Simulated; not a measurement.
Consider the formal exchange of groups at a C–O bond: `C#COC[SiH3]` + `C[SiH3]` → `[SiH3]CC[SiH3]` + `C#CO`.

Gas-phase electronic energies from the program, PBE0-D4/def2-TZVP geometries. CCSD(T)/CBS is the MP2 limit (def2-TZVPP, def2-QZVPP) plus CCSD(T) − MP2 in def2-TZVPP, frozen cores. This one scheme is used for every species. DFT in def2-TZVPP. B3LYP here is the variant with VWN-RPA as its local correlation; programs differ in this. One conformer a species, not always the lowest.

| level | ΔE (kcal/mol) | difference from CCSD(T)/CBS |
| --- | --- | --- |
| PBE-D4 | -9.3 | 1.0 |
| r2SCAN-D4 | -8.8 | 1.5 |
| PBE0-D4 | -10.3 | 0.0 |
| B3LYP-D4 | -8.1 | 2.2 |
| ωB97X-V | -8.9 | 1.4 |
| ωB97M-V | -9.6 | 0.7 |
| B2PLYP | -8.4 | 1.9 |
| PBE | -8.8 | 1.5 |
| r2SCAN | -8.6 | 1.7 |
| PBE0 | -9.9 | 0.4 |
| B3LYP | -7.4 | 2.9 |
| HF/def2-TZVPP | -7.7 | 2.6 |
| MP2/def2-TZVPP | -10.9 | -0.6 |
| SCS-MP2/def2-TZVPP | -9.7 | 0.6 |
| CCSD/def2-TZVPP | -10.0 | 0.3 |
| CCSD(T)/def2-TZVPP | -9.9 | 0.4 |
| HF/def2-QZVPP | -7.6 | 2.7 |
| MP2/def2-QZVPP | -11.1 | -0.8 |
| SCS-MP2/def2-QZVPP | -10.0 | 0.3 |
| HF/CBS(def2) | -7.6 | 2.7 |
| MP2/CBS(def2) | -11.3 | -1.0 |
| CCSD/CBS(def2) | -10.4 | -0.1 |
| CCSD(T)/CBS | -10.3 | 0 |

Largest T1 diagnostic among the species: 0.013.

From PBE to PBE0 (25 % exact exchange), in def2-TZVPP and without D4, ΔE moves by −1.1 kcal/mol. The D4 term adds −0.7 kcal/mol with B3LYP and −0.4 kcal/mol with PBE0; it sums over pairs of atoms, weighted by their polarisabilities, and B3LYP, whose exchange is more repulsive, gets the larger term.

CCSD(T)/CBS has its own doubt, a few kJ/mol and more with outer-core shells, so smaller differences from it don't rank the levels.

Wall times of runs on species here (5 to 14 atoms): PBE-D4/def2-TZVPP single point (4 runs), 0.5 to 2.5 s each; B97M-V/def2-TZVPP single point (3 runs), 1.4 to 9 s each; r2SCAN-D4/def2-TZVPP single point (4 runs), 1 to 4.6 s each; PBE0-D4/def2-TZVP relaxation (4 runs), 2.9 to 52 s each; MP2/def2-QZVPP single point (2 runs), 21 to 23 s each; CCSD(T)/def2-TZVPP single point (4 runs), 2.7 s to 2.1 min each. They ran on 4 threads of AMD EPYC 7B13 or Arm Neoverse V2. The hosts were shared, and the program was a development build.
